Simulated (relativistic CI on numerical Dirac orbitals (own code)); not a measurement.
# Slater and spin-orbit integrals, Hs L

Calculated at this level of theory: Dirac-Coulomb-Breit CI, orbitals from a KLI potential per configuration, model QED (radiative potential, 1s self-energy scaled to tabulated hydrogen-like ionisation energies), unscaled Slater integrals (own radial code, finite nucleus).

Slater integrals F^k, G^k are unscaled and averaged over j, outside the closed core [Ar] 3d10; ζ comes from projecting the Hamiltonian with its Breit term on Σ l·s of the shell.

- 4s²4p⁶4d¹⁰4f¹³: ζ(4f) = 70868 cm⁻¹; <r>(4f) = 0.2538, <r^2>(4f) = 0.07352 (bohr units).
- 4s²4p⁶4d⁹4f¹⁴: ζ(4d) = 343040 cm⁻¹; <r>(4d) = 0.2708, <r^2>(4d) = 0.08408 (bohr units).
- 4s²4p⁶4d¹⁰4f¹²5s: F^2(4f,4f) = 418300, F^4(4f,4f) = 273550, F^6(4f,4f) = 200340, ζ(4f) = 71774, G^3(4f,5s) = 60772 cm⁻¹; <r>(4f) = 0.2526, <r^2>(4f) = 0.0728, <r>(5s) = 0.4407, <r^2>(5s) = 0.2171 (bohr units).

Averages of the first 10 configurations, taken without configuration mixing, which lowers the lowest level and can move excited configurations by several eV; other configurations of the list can lie among them:

| Configuration | Parity | States | Average energy above the lowest level (eV) |
| --- | --- | --- | --- |
| 4s²4p⁶4d¹⁰4f¹³ | odd | 14 | 13.3 |
| 4s²4p⁶4d⁹4f¹⁴ | even | 10 | 534.6 |
| 4s²4p⁶4d¹⁰4f¹²5s | even | 182 | 412.4 |
| 4s²4p⁶4d¹⁰4f¹¹5s² | odd | 364 | 828.1 |
| 4s²4p⁶4d¹⁰4f¹²5p | odd | 546 | 669.3 |
| 4s²4p⁵4d¹⁰4f¹⁴ | odd | 6 | 1160.1 |
| 4s²4p⁶4d¹⁰4f¹¹5s5p | even | 4368 | 1080.7 |
| 4s²4p⁶4d⁹4f¹³5s | odd | 280 | 929.7 |
| 4s²4p⁶4d¹⁰4f¹²5d | even | 910 | 927.8 |
| 4s²4p⁶4d⁹4f¹²5s² | even | 910 | 1341.3 |

The calculation behind this took 2.5 s of wall time on one thread (processor not recorded).
